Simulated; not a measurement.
## Errors in the atomisation enthalpy at 298 K

8 molecules with halogens; the atomisation enthalpy at 298 K in kJ/mol, computed less measured. Shapes, held fixed at every level: PBE0-D4/def2-TZVP. Flexible molecules stand in one conformer, not always the lowest. Thermal terms are harmonic and unscaled (PBE0-D4/def2-TZVP); the spin-orbit lowering of the free atoms is taken from their spectra. Programs: an electronic-structure code. Measured values: Active Thermochemical Tables, CRC Handbook of Chemistry and Physics.

Levels: A = PBE0-D4/def2-TZVPP; B = r2SCAN0-D4/def2-TZVPP; C = CCSD/def2-TZVPP.

| molecule | from tabulated heats | A | B | C |
| --- | --- | --- | --- | --- |
| CH2Cl2 (dichloromethane) | 1490 | +13 | -22 | -83 |
| CH2ClF (chlorofluoromethane) | 1617 | +7 | -33 | -79 |
| C2HF3 (trifluoroethylene) | 2378 | +38 | -58 | -130 |
| C2H3BrO (SMILES CC(=O)Br) | 2639 | +21 | -47 | -140 |
| C2Cl4F2 (1,1,1,2-tetrachloro-2,2-difluoroethane) | 2568 | +96 | -22 | -168 |
| C2H2F3I (SMILES FC(F)(F)CI) | 2859 | +25 | -65 | -149 |
| C2HCl5 (pentachloroethane) | 2400 | +61 | -37 | -187 |
| C4H8Cl2 (1,4-dichlorobutane) | 5037 | +43 | -42 | -206 |

**Question.** Which level does best on this set, which worst, and which err to one side?

**Answer.** 
```csv
level,kind,mean error,mean absolute error,worst case
PBE0-D4/def2-TZVPP,global hybrid,+38.0,38.0,C2Cl4F2
r2SCAN0-D4/def2-TZVPP,global hybrid,-40.8,40.8,C2H2F3I
CCSD/def2-TZVPP,coupled cluster or CI,-142.8,142.8,C4H8Cl2
```

On this set PBE0-D4/def2-TZVPP has the smallest mean absolute error and CCSD/def2-TZVPP the largest. PBE0-D4/def2-TZVPP is too high in 8 of 8; r2SCAN0-D4/def2-TZVPP is too low in 8 of 8; CCSD/def2-TZVPP is too low in 8 of 8. The heats of C2H3BrO, C2H2F3I, C4H8Cl2 come from older tables and can be uncertain by 10 kJ/mol or more. The molecules' own spin-orbit binding is left out, so errors for heavy halides read too negative. The tabulated values of C2HF3, C2Cl4F2, C2HCl5 are in doubt (older tables, estimates, or at odds with other calculations) and kept here. Over the 5 molecules whose values aren't doubted the mean absolute errors are A 21.8; B 41.8; C 131.4. The smallest two are near a tie. Correlated wave functions converge slowly with the basis. CCSD also lacks the triples, which bind further. For atoms past krypton def2 sets carry core potentials with scalar relativity. Relativity is left out for Br. Outer-core shells of Br, I are correlated, in sets that cover them unevenly. The set is small.

Timing: 32 timed runs behind this (inputs of 5 to 14 atoms) took 0.6 s to 4.8 min of wall time each (median 5.5 s), on 2 to 4 threads of various AMD EPYC, Arm Neoverse and Intel Xeon processors (where recorded), plus one NVIDIA H100 GPU for 12 of the runs. For example: PBE0-D4/def2-TZVPP single point (8 runs), 0.6 to 6.5 s each on 2 to 4 threads, plus one NVIDIA H100 GPU for 3 of the runs; r2SCAN0-D4/def2-TZVPP single point (8 runs), 1.2 to 5.5 s each on 2 to 4 threads, plus one NVIDIA H100 GPU for 3 of the runs; PBE0-D4/def2-TZVP vibrational analysis (8 runs), 9.5 s to 2.1 min each on 2 to 4 threads, plus one NVIDIA H100 GPU for 3 of the runs. The times give a sense of scale, and aren't a controlled comparison. Some hosts and some GPUs were shared, so the times are rough. The program was a development build.
